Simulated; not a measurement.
No XXV, 78 electrons, occupied as [Xe] 4f14 5d10 (the NIST ground configuration). All-electron calculation, scalar-relativistic Kohn-Sham, LDA (Slater exchange, VWN5 correlation), spin-polarised, spherical densities, finite nucleus; Fermi nuclear charge, rms radius 5.9 fm (estimated from 0.836 A^(1/3) + 0.57 fm). Program: a radial shooting solver on a logarithmic mesh with Libxc functionals.

Unscreened Slater integrals over Kohn-Sham orbitals (hartree). They are taken over the spin-up orbitals. Empty in this configuration: 6s.

\begin{tabular}{lr}
integral & value \\ \hline
F0(5d,5d) & 1.3708 \\
F2(5d,5d) & 0.72831 \\
F4(5d,5d) & 0.50309 \\
F0(5d,5p) & 1.4324 \\
F2(5d,5p) & 0.75723 \\
G1(5d,5p) & 0.95317 \\
G3(5d,5p) & 0.60699 \\
F0(5d,5s) & 1.4950 \\
G2(5d,5s) & 0.67491 \\
F0(5d,4f) & 1.7152 \\
F2(5d,4f) & 0.50642 \\
F4(5d,4f) & 0.25435 \\
G1(5d,4f) & 0.14221 \\
G3(5d,4f) & 0.15341 \\
G5(5d,4f) & 0.13009 \\
F0(5d,6s) & 1.0750 \\
G2(5d,6s) & 0.18759 \\
F0(5p,5p) & 1.5070 \\
F2(5p,5p) & 0.81145 \\
F0(5p,5s) & 1.5844 \\
G1(5p,5s) & 1.0318 \\
F0(5p,4f) & 1.8485 \\
F2(5p,4f) & 0.59565 \\
G2(5p,4f) & 0.17669 \\
G4(5p,4f) & 0.16643 \\
F0(5p,6s) & 1.0995 \\
G1(5p,6s) & 0.12161 \\
F0(5s,5s) & 1.6823 \\
F0(5s,4f) & 2.0198 \\
G3(5s,4f) & 0.23382 \\
F0(5s,6s) & 1.1253 \\
G0(5s,6s) & 0.075719 \\
F0(4f,4f) & 3.1077 \\
F2(4f,4f) & 1.6262 \\
F4(4f,4f) & 1.0559 \\
F6(4f,4f) & 0.77082 \\
F0(4f,6s) & 1.2294 \\
G3(4f,6s) & 0.059181 \\
F0(6s,6s) & 0.94269 \\
\end{tabular}

The calculation behind this needed 0.29 s on one thread (processor not recorded).
